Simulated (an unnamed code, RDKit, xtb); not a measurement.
Molecule: ethynylsilane, C₂H₄Si, net charge 0, singlet state. SMILES: C#C[SiH3]

Atoms: C1, C2, Si3, H4, H5, H6, H7. Bonds: C1-C2, C1-H4, C2-Si3, Si3-H5, Si3-H6, Si3-H7.

Optimised bond lengths (Å) and angles (degrees) at several levels: GFN-FF with xtb; MMFF94 with RDKit; wB97X-V/def2-TZVP with the unnamed code.

```tsv
coordinate	GFN-FF	MMFF94	wB97X-V/def2-TZVP
C1-C2	1.210	1.201	1.204
C1-H4	1.067	1.066	1.068
C2-Si3	1.789	1.870	1.834
Si3-H5	1.460	1.485	1.481
C2-C1-H4	180.0	180.0	180.0
C1-C2-Si3	180.0	180.0	180.0
```
